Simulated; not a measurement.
An input meant for Mo(C6H5CCH)(CO)3 (C₁₁H₆MoO₃) (charge 0, singlet; with a point charge).

```yaml
crystal:
  periodic: [false, false, false]
  atoms:
    - {symbol: Mo, position_ang: [-0.052379, 0.278062, -0.569845]}
    - {symbol: C, position_ang: [0.142878, -0.689138, 0.736494]}
    - {symbol: C, position_ang: [0.302358, -1.665402, 0.742901]}
    - {symbol: C, position_ang: [0.526573, -2.504503, 0.774946]}
    - {symbol: C, position_ang: [0.872190, -0.000264, 0.636532]}
    - {symbol: C, position_ang: [0.560786, 0.978757, 0.662573]}
    - {symbol: C, position_ang: [-0.292134, 1.094292, 0.753400]}
    - {symbol: C, position_ang: [-0.886980, 0.598754, 0.738730]}
    - {symbol: C, position_ang: [-0.821406, -0.315697, 0.607760]}
    - {symbol: H, position_ang: [0.680540, -2.781920, 0.787426]}
    - {symbol: H, position_ang: [1.604551, -0.233549, 0.737690]}
    - {symbol: H, position_ang: [1.223397, 1.495387, 0.781535]}
    - {symbol: H, position_ang: [-0.459180, 1.737648, 0.750694]}
    - {symbol: H, position_ang: [-1.767546, 0.711941, 0.618858]}
    - {symbol: H, position_ang: [-1.186446, -0.890820, 0.581407]}
    - {symbol: C, position_ang: [1.047786, 0.409657, -1.389426]}
    - {symbol: O, position_ang: [1.717464, 0.458467, -1.590835]}
    - {symbol: C, position_ang: [-0.558312, 1.259773, -1.394773]}
    - {symbol: O, position_ang: [-0.863929, 1.825970, -1.598755]}
    - {symbol: C, position_ang: [-0.455379, -0.648315, -1.432095]}
    - {symbol: O, position_ang: [-0.811460, -1.062660, -1.646977]}
basis:
  gaussian: {orbitals: def2-mTZVPP, point_charges: [{charge: -1.00, position_ang: [5.572, -0.839, 0.934]}]}
hamiltonian: {xc: {name: wB97X-V}}
output: {forces: true}
```

```sh
$ dft run in.yaml --threads 2 --pin off --events-out ev --progress --plain --max-ram 20480MiB --backend cuda --devices 0, --max-vram 18GiB
```

Shortened log:

```
Functional definition: wB97X-V
  name "wB97X-V"
  cite "Mardirossian & Head-Gordon, Phys. Chem. Chem. Phys. 16, 9904 (2014) doi:10.1039/C3CP54374A"
  cite "Becke, J. Chem. Phys. 107, 8554 (1997) doi:10.1063/1.475007"
  cite "Vydrov & Van Voorhis, J. Chem. Phys. 133, 244103 (2010) doi:10.1063/1.3521275"
  parameter omega = 0.3/bohr
  parameter cx = 0.167
  parameter cx1 = 0.603
  parameter cx2 = 1.194
  parameter css0 = 0.556
  parameter css1 = -0.257
  parameter cos0 = 1.219
  parameter cos1 = -1.850
  parameter b = 6.0
  parameter c = 0.01
  exchange = spin_sum(e_x_unif_sr(omega)*poly(b97_u_x, 1 - cx, cx1, cx2)) + cx*exact_x_sr(omega) + exact_x_lr(omega)
  correlation = spin_sum(e_c_pw_same_spin*poly(b97_u_same, css0, css1))
      + integral(e_c_pw_opposite_spin*poly(b97_u_opposite, cos0, cos1)) + vv10(b, c)
3205 factors; integrals over basis functions are off by at most 6.4e-4 eV
639 factors; integrals over basis functions are off by at most 5.3e-6 eV
mean field evaluation 1: about -18937.9790 eV, gradient 2.6e2 eV
mean field evaluation 2: about -18262.6416 eV, gradient 6.3e2 eV
mean field evaluation 4: about -19032.0046 eV, gradient 4.0e1 eV
mean field evaluation 8: about -19035.4134 eV, gradient 2.3e0 eV
mean field evaluation 16: about -19035.4249 eV, gradient 7.9e-3 eV
mean field -19035.42485345 eV, -699.5389606900 hartree, gradient 4.1e-5 eV, S^2 0.000000; 0 other end points of the search recorded, 0 dependent functions left out
the calculation of the forces begins
reference -19035.42484975 eV, -699.5389605540 hartree; 55, 55 occupied and 289, 289 virtual orbitals, 3205 factors
Total energy: -19035.42484975 eV, -699.5389605540 hartree
Atom 0 at    -0.052379     0.278062    -0.569845 Å, force    -1.710030     5.713823    -6.140188 eV/Å
Atom 1 at     0.142878    -0.689138     0.736494 Å, force    -2.874123    -8.027366    22.704467 eV/Å
Atom 2 at     0.302358    -1.665402     0.742901 Å, force   -11.313447    25.351052    -0.826895 eV/Å
Atom 3 at     0.526573    -2.504503     0.774946 Å, force  -239.019763   390.989291   -18.524628 eV/Å
Atom 4 at     0.872190    -0.000264     0.636532 Å, force    46.319888    -7.955579    12.920577 eV/Å
Atom 5 at     0.560786     0.978757     0.662573 Å, force   106.279695    30.182594     9.298852 eV/Å
Atom 6 at    -0.292134     1.094292     0.753400 Å, force    38.745875   111.241295    34.613292 eV/Å
Atom 7 at    -0.886980     0.598754     0.738730 Å, force  -163.536483   -41.526561    25.077780 eV/Å
Atom 8 at    -0.821406    -0.315697     0.607760 Å, force   -19.654391   -43.860370    10.165682 eV/Å
Atom 9 at     0.680540    -2.781920     0.787426 Å, force   263.080366  -481.556517    21.650396 eV/Å
Atom 10 at     1.604551    -0.233549     0.737690 Å, force    27.090855    -7.781242     3.146769 eV/Å
Atom 11 at     1.223397     1.495387     0.781535 Å, force    12.451762    12.131492     2.045831 eV/Å
Atom 12 at    -0.459180     1.737648     0.750694 Å, force   -13.691697    54.933290     1.301171 eV/Å
Atom 13 at    -1.767546     0.711941     0.618858 Å, force   -13.158186     4.936860    -0.151686 eV/Å
Atom 14 at    -1.186446    -0.890820     0.581407 Å, force   -32.376321   -39.996810    -1.627503 eV/Å
Atom 15 at     1.047786     0.409657    -1.389426 Å, force  -224.590492   -16.652800    49.585899 eV/Å
Atom 16 at     1.717464     0.458467    -1.590835 Å, force   275.516497    21.118858   -84.236356 eV/Å
Atom 17 at    -0.558312     1.259773    -1.394773 Å, force   131.292014  -243.171453    71.080742 eV/Å
Atom 18 at    -0.863929     1.825970    -1.598755 Å, force  -154.741587   287.694635  -104.845493 eV/Å
Atom 19 at    -0.455379    -0.648315    -1.432095 Å, force   337.667554   370.311415   173.247794 eV/Å
Atom 20 at    -0.811460    -1.062660    -1.646977 Å, force  -361.716837  -424.126747  -220.470489 eV/Å
Dipole moment:     0.324872     0.450182    -0.149813 e Å
```

(1) What is wrong with this run?

Results:

(1) The geometry is squeezed to about two thirds of its size. Self-consistency was reached. The result belongs to that input, not to the species as meant.

Cost: the run behind this (21 atoms in its input) needed 8.1 s (wall time) on one NVIDIA H100 GPU, with 2 threads of AMD EPYC 7R13. The host and GPU were shared, and the program was a development build.
